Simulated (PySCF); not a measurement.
Spin states of GeAt

Unrestricted PBE0; PySCF, scalar-relativistic core potentials, basis sets Ge def2-SVP, At def2-SVP with ECP60. Outer shells of the fragments: Ge 3d10 4s2 4p2; At 5d10 6s2 6p5.

Followed along the bond (rough minima from three points):

```csv
2Ms+1,unpaired,⟨S²⟩ at the start,R at minimum (Å),Te (eV)
2,π ↑,0.75,2.63,0.00
4,"σ ↑, π ↑↑",3.75,none in the scan,≤ 2.62
```

Solutions found at the starting distance of 2.585 Å, counted from the lowest of them; the search is not exhaustive and high or unbound solutions are not listed, so other states can lie among these:

```json
{"2Ms+1": "2", "unpaired": "π ↑", "term": "²Π", "E (eV)": "0.00", "⟨S²⟩": "0.75", "⟨Lz²⟩": "1.01", "μ (D)": "-0.77"}
{"2Ms+1": "2", "unpaired": "σ ↑", "term": "²Σ⁺", "E (eV)": "2.54", "⟨S²⟩": "0.75", "⟨Lz²⟩": "0.00", "μ (D)": "-1.39"}
{"2Ms+1": "4", "unpaired": "σ ↑, π ↑↑", "term": "⁴Σ⁻", "E (eV)": "2.65", "⟨S²⟩": "3.75", "⟨Lz²⟩": "0.00", "μ (D)": "0.82"}
{"2Ms+1": "4", "unpaired": "π ↑↑↑", "term": "⁴Π", "E (eV)": "3.15", "⟨S²⟩": "3.76", "⟨Lz²⟩": "1.00", "μ (D)": "3.84"}
{"2Ms+1": "2", "unpaired": "σ ↓, π ↑↑", "term": "mixed", "E (eV)": "3.28", "⟨S²⟩": "1.77", "⟨Lz²⟩": "0.00", "μ (D)": "1.42"}
{"2Ms+1": "2", "unpaired": "σ ↑, π ↑↓", "term": "mixed", "E (eV)": "3.31", "⟨S²⟩": "1.76", "⟨Lz²⟩": "2.01", "μ (D)": "1.24"}
```

A term symbol is given only where ⟨S²⟩ and ⟨Lz²⟩ are close to those of a pure state; real π, δ and φ orbitals otherwise mix terms. A positive dipole means Ge(−)At(+).

Spin–orbit coupling is left out, which matters for elements this heavy, above all for dissociation energies. Counting both spins, an empty level lies below a filled one in some of these solutions, because spin and occupation are held.

Timing: the PySCF run behind this (2 atoms in its input) needed 11 s of wall time on one thread (processor not recorded).
